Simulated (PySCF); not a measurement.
The PySCF input:
```python
from pyscf import gto, scf, dft

mol = gto.M(
    atom='''
C    -0.023980   -0.009884    0.852919
C     0.014152   -0.642536   -0.506755
C     0.013921    0.654107   -0.491735
H     0.865702   -0.016920    1.474061
H    -0.947157   -0.016654    1.423095
H     0.028731   -1.565950   -1.030141
H     0.028167    1.589403   -0.993590
''',
    basis='6-311g**',
    charge=0,
    spin=0,
    verbose=5,
)

mf = dft.RKS(mol)
mf.xc = 'pbe0'
mf.kernel()
```

Q: Predict the HOMO energy from PBE0/6-311G** (PySCF).

A: -7.16 eV

Q: Estimate the total energy that PBE0/6-311G** returns for this input.

A: -116.5022 Eh

Q: What Mulliken (on the basis functions themselves) charges in atom order does PBE0/6-311G** give?

A: C1 -0.23, C2 -0.12, C3 -0.12, H4 0.12, H5 0.12, H6 0.11, H7 0.11

Q: What is the computed number of basis functions (PBE0/6-311G**)?

A: 78

Q: What nuclear repulsion energy does PBE0/6-311G** give?

A: 64.1102 Eh
